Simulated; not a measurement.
C3H7, charge +1, singlet, at a GFN2-xTB geometry (a state made from the parent by changing its charge); CCSD(T)/STO-3G.

Here is a job for the program.
Input:
```yaml
crystal:
  periodic: [false, false, false]
  atoms:
    - {symbol: C, position_ang: [1.24701992, 0.22197963, 0.19072894]}
    - {symbol: C, position_ang: [0.03215475, -0.27921982, -0.35640899]}
    - {symbol: C, position_ang: [-1.27506950, 0.02159251, 0.12017772]}
    - {symbol: H, position_ang: [1.91425546, -0.61745011, 0.44033137]}
    - {symbol: H, position_ang: [1.12260656, 0.88662236, 1.04259355]}
    - {symbol: H, position_ang: [1.83835994, 0.70493350, -0.60250462]}
    - {symbol: H, position_ang: [0.10928443, -0.94898519, -1.21132822]}
    - {symbol: H, position_ang: [-1.81431902, -0.91369587, 0.33603075]}
    - {symbol: H, position_ang: [-1.89021454, 0.40868774, -0.70680523]}
    - {symbol: H, position_ang: [-1.30460378, 0.69377365, 0.97469641]}
basis:
  gaussian:
    orbitals: STO-3G
total_charge: 1
magnetization: {spin_polarized: false}
correlation: {method: ccsd_t, electrons: outside_noble_gas}
accuracy: high
```

Output, abridged:

```
Functional definition: HF
429 factors; integrals over basis functions are off by at most 2.5e-9 eV
mean field evaluation 1: about -3156.1786 eV, gradient 1.4e1 eV
mean field evaluation 2: about -3156.3003 eV, gradient 1.4e1 eV
mean field evaluation 4: about -3156.9852 eV, gradient 1.3e0 eV
mean field evaluation 8: about -3156.9924 eV, gradient 7.5e-6 eV
mean field evaluation 16: about -3156.8701 eV, gradient 1.3e0 eV
mean field -3156.99240574 eV, -116.0173310247 hartree, gradient 1.2e-8 eV, S^2 0.000000; 0 other end points of the search recorded, 0 dependent functions left out
3 core orbitals not correlated
reference -3156.99240574 eV, -116.0173310247 hartree; 9, 9 occupied and 10, 10 virtual orbitals, 429 factors
second order -4.09558249 eV of doubles, -0.00000000 eV of singles
cycle   1  -4.95051229 eV  change   -8.5e-1 eV  update   7.4e-2
cycle   2  -5.34453971 eV  change   -3.9e-1 eV  update   2.7e-2
cycle   3  -5.39350014 eV  change   -4.9e-2 eV  update   8.2e-3
cycle   4  -5.39288178 eV  change    6.2e-4 eV  update   2.8e-3
cycle   5  -5.39162029 eV  change    1.3e-3 eV  update   7.0e-4
cycle   6  -5.39118877 eV  change    4.3e-4 eV  update   1.6e-4
cycle   7  -5.39107229 eV  change    1.2e-4 eV  update   4.7e-5
cycle   8  -5.39107779 eV  change   -5.5e-6 eV  update   9.0e-6
cycle   9  -5.39107587 eV  change    1.9e-6 eV  update   2.2e-6
cycle  10  -5.39107499 eV  change    8.8e-7 eV  update   5.9e-7
cycle  11  -5.39107516 eV  change   -1.6e-7 eV  update   1.8e-7
cycle  12  -5.39107517 eV  change   -1.3e-8 eV  update   4.4e-8
cycle  13  -5.39107521 eV  change   -3.4e-8 eV  update   2.0e-8
cycle  14  -5.39107508 eV  change    1.2e-7 eV  update   7.8e-8
cycle  15  -5.39107503 eV  change    5.3e-8 eV  update   2.3e-8
cycle  16  -5.39107502 eV  change    7.5e-9 eV  update   5.4e-9
cycle  17  -5.39107502 eV  change  -4.0e-10 eV  update   1.7e-9
perturbative correction -0.06605094 eV, -0.0024273275 hartree
Total energy: -3162.44953171 eV, -116.2178767051 hartree
```
